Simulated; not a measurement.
Reactions of `[CH3][Zn][Te]C`.

Calculated with an electronic-structure code (gas phase, PBE0-D4/def2-TZVP geometries, no zero-point term in ΔE). CCSD(T)/CBS adds triple-zeta CCSD(T) − MP2 to the extrapolated MP2 energy (def2 sets, frozen cores). This one scheme is used for every species. DFT in def2-TZVPP. def2 core potentials past Kr. For Se, Te outer-core shells are correlated without core-valence functions, which leaves a few kJ/mol of doubt a bond. Scalar relativity is left out up to krypton. One conformer a species, not always the lowest.

```tsv
reaction	PBE0-D4 (kcal/mol)	ωB97X-V (kcal/mol)	r2SCAN-D4 (kcal/mol)
`[CH3][Zn][Te]C` + `C=CF` → `C[Te]/C=C/F` + `[CH3][ZnH]`	35.2	33.9	34.7
`[CH3][Zn][Te]C` + `CCC` → `C[Te]C` + `C[CH2][Zn][CH3]`	34.7	33.8	33.7
`[CH3][Zn][Te]C` + `C=CF` → `C=C(F)[Te]C` + `[CH3][ZnH]`	36.0	34.6	34.6
`[CH3][Zn][Te]C` + `O[SiH2]F` → `C[Te][SiH](O)F` + `[CH3][ZnH]`	13.6	14.1	13.2
`[CH3][Zn][Te]C` + `FB[SiH2]Cl` → `[CH3][Zn][SiH2]Cl` + `C[Te]BF`	0.9	2.4	0.3
`[CH3][Zn][Te]C` + H₂Se → `C[SeH]` + `[CH3][Zn][TeH]`	-0.4	-0.7	-0.1
`[CH3][Zn][Te]C` + CH₄ → `C[Te]C` + `[CH3][ZnH]`	38.3	36.6	38.1
`[CH3][Zn][Te]C` + `O[SiH](F)[SiH2]Cl` → `C[Te][SiH](O)F` + `[CH3][Zn][SiH2]Cl`	6.5	7.0	6.3
```

**Question.** Give the CCSD(T)/CBS values in the same order. (Best estimate.)

**Answer.** The program gave: 35.7, 33.8, 36.7, 16.2, 2.4, 0.8, 38.4, 7.4 kcal/mol.

Largest T1 diagnostic: 0.014, for `[CH3][ZnH]`.

Wall-clock times of runs on species here (3 to 12 atoms): PBE0-D4/def2-TZVPP single point (18 runs), 0.25 to 11 s each on 2 to 4 threads; PBE0-D4/def2-TZVP vibrational analysis (15 runs), 1.7 s to 3.5 min each on 2 to 4 threads, plus one NVIDIA H100 GPU for one of the runs. They ran on various AMD EPYC, Arm Neoverse and Intel Xeon processors (where recorded). Some hosts and some GPUs were shared with other jobs. The program was a development build.
